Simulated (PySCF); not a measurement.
A mixed set of molecules. Method: TDDFT PBE0/def2-SVPD, vertical, gas phase, core orbitals frozen in the response in PySCF. Geometries: GFN2-xTB; one conformer of each isolated species. Triplets are in the Tamm–Dancoff approximation.

Question: Rank by computed lowest singlet excitation energy, highest first.
A. `C#CC(=C)[C@@H](Cl)C(F)(F)F` (C6H4ClF3)
B. `F[C@@H](CS(C)(=O)=O)C#N` (C4H6FNO2S)
C. `C=C1C=N[Si@@H]1Cl` (C3H4ClNSi)
D. `C=[PH3]` (CH5P)
E. `C#C[SiH2]SC(C)C` (C5H10SSi)
F. `CCCN` (C3H9N)
G. `O=S(=O)(Cl)c1ccc(F)s1` (C4H2ClFO2S2)

Answer: B (7.04 eV), F (6.27 eV), A (5.19 eV), E (5.05 eV), G (4.79 eV), D (4.67 eV), C (3.90 eV).

```json
{"SMILES": "CS(=O)(=O)C[C@H](F)C#N", "S1 (eV)": "7.04", "gap (eV)": "8.19", "HOMO (eV)": "-9.04", "T1 (eV)": "6.20", "LUMO (eV)": "-0.85", "S1 mainly": "H→L (74%)"}
{"SMILES": "CCCN", "S1 (eV)": "6.27", "gap (eV)": "7.67", "HOMO (eV)": "-6.81", "T1 (eV)": "5.96", "LUMO (eV)": "0.86", "S1 mainly": "H→L (79%)"}
{"SMILES": "C#CC(=C)[C@@H](Cl)C(F)(F)F", "S1 (eV)": "5.19", "gap (eV)": "6.02", "HOMO (eV)": "-7.71", "T1 (eV)": "3.36", "LUMO (eV)": "-1.69", "S1 mainly": "H-1→L (96%)"}
{"SMILES": "C#C[SiH2]SC(C)C", "S1 (eV)": "5.05", "gap (eV)": "6.29", "HOMO (eV)": "-6.83", "T1 (eV)": "4.73", "LUMO (eV)": "-0.53", "S1 mainly": "H→L (96%)"}
{"SMILES": "O=S(=O)(Cl)c1ccc(F)s1", "S1 (eV)": "4.79", "gap (eV)": "5.59", "HOMO (eV)": "-7.98", "T1 (eV)": "3.38", "LUMO (eV)": "-2.39", "S1 mainly": "H→L (92%)"}
{"SMILES": "C=[PH3]", "S1 (eV)": "4.67", "gap (eV)": "5.92", "HOMO (eV)": "-5.69", "T1 (eV)": "3.65", "LUMO (eV)": "0.23", "S1 mainly": "H→L (84%)"}
{"SMILES": "C=C1C=N[Si@@H]1Cl", "S1 (eV)": "3.90", "gap (eV)": "5.75", "HOMO (eV)": "-7.43", "T1 (eV)": "3.17", "LUMO (eV)": "-1.69", "S1 mainly": "H→L (96%)"}
```

H and L stand for HOMO and LUMO.

- `CS(=O)(=O)C[C@H](F)C#N`: Löwdin shares by element: HOMO oxygen 52%, carbon 14% or more, sulfur 12% (atoms not listed hold the other 22%); LUMO carbon 41% or more, nitrogen 30%, fluorine 12% (atoms not listed hold the other 17%).
- `CCCN`: Löwdin shares by element: HOMO nitrogen 63%, carbon 14% or more, hydrogen 13% or more; LUMO carbon 42%, hydrogen 9% or more (atoms not listed hold the other 48%).
- `C#CC(=C)[C@@H](Cl)C(F)(F)F`: Löwdin shares by element: HOMO carbon 89% or more; LUMO carbon 64% or more, chlorine 9% (atoms not listed hold the other 27%).
- `C#C[SiH2]SC(C)C`: Löwdin shares by element: HOMO sulfur 71%, carbon 12% or more, silicon 8%; LUMO carbon 46% or more, silicon 22%, sulfur 14% (atoms not listed hold the other 18%).
- `O=S(=O)(Cl)c1ccc(F)s1`: Löwdin shares by element: HOMO carbon 73% (atoms not listed hold the other 27%); LUMO carbon 26% or more, chlorine 18%, sulfur 13% or more (atoms not listed hold the other 42%).
- `C=[PH3]`: Löwdin shares by element: HOMO carbon 54%, phosphorus 23%, hydrogen 14% or more; LUMO phosphorus 32%, carbon 28%, hydrogen 26% or more (atoms not listed hold the other 15%).
- `C=C1C=N[Si@@H]1Cl`: Löwdin shares by element: HOMO nitrogen 63%, carbon 19% or more, silicon 8%; LUMO carbon 58%, nitrogen 29%.

Timing: 7 timed runs behind this (TDDFT PBE0/def2-SVPD; inputs of 7 to 17 atoms) took 4 s to 2.1 min of wall time each (median 55 s), on one thread of Arm Neoverse N1 or Arm Neoverse V1 (where recorded). Some hosts were shared with other jobs.
